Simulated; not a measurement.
Reactions of C$_{7}$H$_{12}$, SMILES `CCC#CCCC`.

Isolated molecules relaxed with PBE0-D4/def2-TZVP; ΔE leaves out vibrations. CCSD(T)/CBS adds triple-zeta CCSD(T) − MP2 to the extrapolated MP2 energy (def2 sets, frozen cores). This one scheme is used for every species. DFT in def2-TZVPP. For Se outer-core shells are correlated without core-valence functions, which leaves a few kJ/mol of doubt a bond. Scalar relativity is left out up to krypton. Each species was taken in one conformer, which may not be the lowest.

```json
{"reaction": "`CCC#CCCC` → `CC=C1CCCC1`", "PBE0-D4 (kJ/mol)": "-125", "PBE-D4 (kJ/mol)": "-116"}
{"reaction": "`CCC#CCCC` + H₂ → `C#CCCC` + `CC`", "PBE0-D4 (kJ/mol)": "-37", "PBE-D4 (kJ/mol)": "-33"}
{"reaction": "`CCC#CCCC` → `C1C[C@H]2CC[C@@H]1C2`", "PBE0-D4 (kJ/mol)": "-173", "PBE-D4 (kJ/mol)": "-152"}
{"reaction": "`CCC#CCCC` + H–F → `CCC#CF` + `CCC`", "PBE0-D4 (kJ/mol)": "117", "PBE-D4 (kJ/mol)": "110"}
{"reaction": "`CCC#CCCC` + `BN=CO` → `B/N=C\\OCC` + `C#CCCC`", "PBE0-D4 (kJ/mol)": "69", "PBE-D4 (kJ/mol)": "67"}
{"reaction": "`CCC#CCCC` + H₂ → `CC#CCC` + `CC`", "PBE0-D4 (kJ/mol)": "-62", "PBE-D4 (kJ/mol)": "-59"}
{"reaction": "`CCC#CCCC` + `O[SiH]` → `CC[Si]O` + `CC#CCC`", "PBE0-D4 (kJ/mol)": "-42", "PBE-D4 (kJ/mol)": "-45"}
{"reaction": "`CCC#CCCC` + `CCC` → `CCC#CCCCCC` + CH₄", "PBE0-D4 (kJ/mol)": "-8", "PBE-D4 (kJ/mol)": "-8"}
{"reaction": "`CCC#CCCC` + `OC(F)[SeH]` → `C[Se]C(O)F` + `CCC#CCC`", "PBE0-D4 (kJ/mol)": "11", "PBE-D4 (kJ/mol)": "10"}
{"reaction": "`CCC#CCCC` + `CCC` → `CCCC#CCCCC` + CH₄", "PBE0-D4 (kJ/mol)": "-10", "PBE-D4 (kJ/mol)": "-10"}
```

Give the CCSD(T)/CBS values in the same order. (An estimate is asked.)

The program gave: -107, -41, -152, 131, 63, -58, -37, -10, 8, -12 kJ/mol.

Largest T1 diagnostic: 0.016, for `O[SiH]`.

Wall times of runs on species here (2 to 25 atoms): PBE-D4/def2-TZVPP single point (20 runs), 0.1 to 12 s each on 2 to 4 threads, plus one NVIDIA H100 GPU for 6 of the runs; PBE0-D4/def2-TZVP vibrational analysis (13 runs), 0.15 s to 5.5 min each on 2 to 4 threads, plus one NVIDIA H100 GPU for one of the runs. They ran on various AMD EPYC, Arm Neoverse and Intel Xeon processors (where recorded). Some hosts and some GPUs were shared, so the times are rough. The program was a development build.
